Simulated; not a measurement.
# Ligand exchange: BH2(CH3) + Si(CH3)3(OH) → BH2(OH) + Si(CH3)4

Species: BH2(CH3), singlet; Si(CH3)3(OH) (trimethylsilanol), singlet; BH2(OH), singlet; Si(CH3)4 (tetramethylsilane), singlet. The partners trade CH3 for OH: B–CH3 and Si–OH bonds give way to B–OH and Si–CH3.

Shapes, held fixed at every level: PBE0-D4/def2-TZVP. Flexible molecules stand in one conformer, not always the lowest. Programs: an electronic-structure code. Electronic energies: no zero-point or thermal term.

```
               level                    kind  ΔE (kJ/mol)  less CCSD(T)/CBS estimate
  PBE0-D4/def2-TZVPP           global hybrid        -41.7                       -3.7
  wB97M-V/def2-TZVPP  range-separated hybrid        -38.5                       -0.5
  wB97X-V/def2-TZVPP  range-separated hybrid        -37.3                       +0.7
   B2PLYP/def2-TZVPP           double hybrid        -37.4                       +0.6
      MP2/def2-TZVPP     perturbation theory        -40.5                       -2.5
       CCSD/def2-SVP   coupled cluster or CI        -63.9                      -25.9
CCSD(T)/CBS estimate   coupled cluster or CI        -38.0                        0.0
```

The highest level, CCSD(T)/CBS estimate, gives ΔE = -38.0 kJ/mol; the levels span -63.9 to -37.3. The column of differences is taken from that level and isn't an error. No measured value is set beside it here. The CBS estimate extrapolates MP2 from def2-TZVPP and def2-QZVPP and adds CCSD(T) − MP2 in the triple-zeta set, cores frozen.

Time and hardware: 27 of the runs behind this (inputs of 5 to 17 atoms) took 0.3 s to 2 min of wall time each (median 7 s), on 2 threads of AMD EPYC 7R13 (where recorded), plus one NVIDIA H100 GPU for 8 of the runs. Some hosts and some GPUs were shared, and the program was a development build.
